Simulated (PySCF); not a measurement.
# Field gradients at the hydrogen positions

C₅H₅NOSi.
Geometry (GFN2-xTB, Å), atoms numbered from 1 in this order:
```
atom  x, y, z in Å
C1    -2.4942    0.3922   -0.4589
C2    -1.9101   -0.2034    0.7954
O3    -2.5361   -0.4337    1.8004
C4    -0.4991   -0.4793    0.6789
C5     0.6840   -0.7171    0.6036
Si6    2.4947   -1.0763    0.4742
C7     2.9358   -0.5300   -1.2603
N8     3.2097   -0.1958   -2.3207
H9    -3.5558    0.5811   -0.3218
H10   -2.3428   -0.2921   -1.2921
H11   -1.9787    1.3218   -0.6941
H12    3.2503   -0.2451    1.4100
H13    2.7380   -2.5149    0.5676
```

Level: PBE0/pcSseg-1 (PySCF, non-relativistic); Q(2H) = 0.00286 b; rigid geometry, the same for H and D, with no vibrational averaging.

Question: Tabulate Vzz, the asymmetry η and χzz = 234.96 MHz × Q × Vzz for every hydrogen position.

Answer: 
```
atom  bonded to  bond length (Å)  Vzz (au)     η  χzz (kHz)
  H9         C1            1.087    0.3117  0.02        209
 H10         C1            1.089    0.3096  0.04        208
 H11         C1            1.089    0.3098  0.04        208
 H12        Si6            1.462    0.1579  0.01        106
 H13        Si6            1.462    0.1579  0.01        106
```

Question: Average by the element that carries the hydrogen.

Answer: on C: 209 kHz over 3 positions, mean bond length 1.088 Å; on Si: 106 kHz over 2 positions, mean bond length 1.462 Å.

Question: A static deuteron (I = 1) shows a doublet split by (3/2)χ, (3/4)χ(1 + η) and (3/4)χ(1 − η) with the field along z, y and x of the gradient. What are these for H11?

Answer: With |χ| = 208.2 kHz and η = 0.040: 312, 162 and 150 kHz, to first order and without motion.

Isolated species at its GFN2-xTB geometry, gas phase. GFN2-xTB bond lengths can be off by several hundredths of an ångström, more for odd bonds, and the gradients follow them. The small basis limits the accuracy of the gradients.

Run time: the PBE0/pcSseg-1 NMR shielding run behind this (13 atoms in its input) took 30 s of wall time on one thread (processor not recorded).
